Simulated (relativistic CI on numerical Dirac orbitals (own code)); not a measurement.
O²⁺ to Lv²⁺: a trend down a group

Computed by Dirac-Coulomb-Breit CI, separate exchange-only KLI orbitals for each configuration, QED by a radiative potential, valence Slater integrals scaled by 0.85 (own radial code, finite nucleus).

Each species is treated in one configuration, given outside its closed core. Radial values are for the open shell of highest l, unscaled and averaged over j; ζ includes the Breit term. Labels give the leading LS character, summed over repeated terms.

```
 Ion  Configuration  Its lowest level  LS weight (%)  Next level  E (cm⁻¹)  ⟨r⟩ (bohr)  ⟨r²⟩ (bohr²)  ζ (cm⁻¹)
 O²⁺            2p2              3P_0            100        3P_1    113.87      0.9982         1.239     216.7
 S²⁺            3p2              3P_0            100        3P_1    301.54       1.781         3.689     554.9
Se²⁺            4p2              3P_0             99        3P_1    1699.5       2.011         4.627      2538
Te²⁺            5p2              3P_0             94        3P_1    4596.2       2.373         6.363      5439
Po²⁺            6p2              3P_0             81        3P_1     19444       2.497         7.026     17070
Lv²⁺            7p2              3P_0             72        3P_1     62328       2.641         7.906     47640
```

With one configuration, terms of near-neutral atoms and ions can be 10 to 25 % off, and close levels can change places.

ζ grows 220-fold down the group, which carries the coupling from LS towards jj.

Timing: 6 timed runs behind this took 0.06 to 0.22 s of wall time each (median 0.098 s), on one thread (processor not recorded).
